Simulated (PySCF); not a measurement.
What settings do to a single point of Ra(OH)2

The sound run of Ra(OH)2 (singlet) uses PySCF 2.14.0, RKS B3LYP, Ra CRENBL with ECP78, O def2-SVP, H def2-SVP; non-relativistic Hamiltonian with scalar-relativistic core potentials where named; density fitting; no spin-orbit coupling, grid (50, 194), threshold 1e-8 Eh and 55 cycles, at the relaxed geometry:

```xyz
5

Ra    0.2008   -1.2018    0.0817
O    -0.0180    0.2401    1.9414
H    -0.1439    1.0330    2.4718
O    -0.0180   -0.0248   -1.9561
H    -0.1439    0.6891   -2.5889
```

There Ra1 has a Mulliken charge of 1.01 e and the dipole about the centre of mass is 4.70 D. Each run below changes one thing and starts from free metal ions and neutral atoms unless it says otherwise; with 55 cycles, smearing, a level shift and second-order steps follow where DIIS fails, and their cycles count. Energy shifts count from the sound run.

```
                                                       change        outcome  cycles  energy shift (eV)  largest force component (eV/Å)  charge on Ra1 (e)  dipole about the centre of mass (D)
start from a density of up to 30 smeared cycles (not counted)      converged       7             0.0000                            0.03               1.01                                 4.70
                                       all coordinates × 1.05      converged      12               0.27                            1.77               1.01                                 5.41
                                                cycle limit 3  not converged       3                  –                               –                  –                                    –
```

(1) One further run converged with energy shift (eV) 68.36, largest force component (eV/Å) 211.10, charge on Ra1 (e) 1.91, dipole about the centre of mass (D) 6.82. Which change was it?
A. O2 put 1.1 Å from Ra1, limit 56 cycles
B. threshold 0.001
C. grid (40, 110)

(2) And the other changes listed?

Unsound on purpose, so not properties of the compound: O2 put 1.1 Å from Ra1, limit 56 cycles.

Forces carry noise of the integration grid, about 0.01 to 0.03 eV/Å.

Answers

(1) A.

(2) 
```tsv
change	outcome	cycles	energy shift (eV)	largest force component (eV/Å)	charge on Ra1 (e)	dipole about the centre of mass (D)
threshold 0.001	converged	7	0.0003	0.03	1.02	4.73
grid (40, 110)	converged	12	0.0150	0.08	1.01	4.70
```

Timing: 9 timed runs behind this (inputs of 5 atoms; 1 unconverged or failed) lasted 0.3 to 34 s of wall time each (median 1.5 s), on 2 threads of Arm Neoverse V2. The hosts were shared with other jobs, which can slow a run.
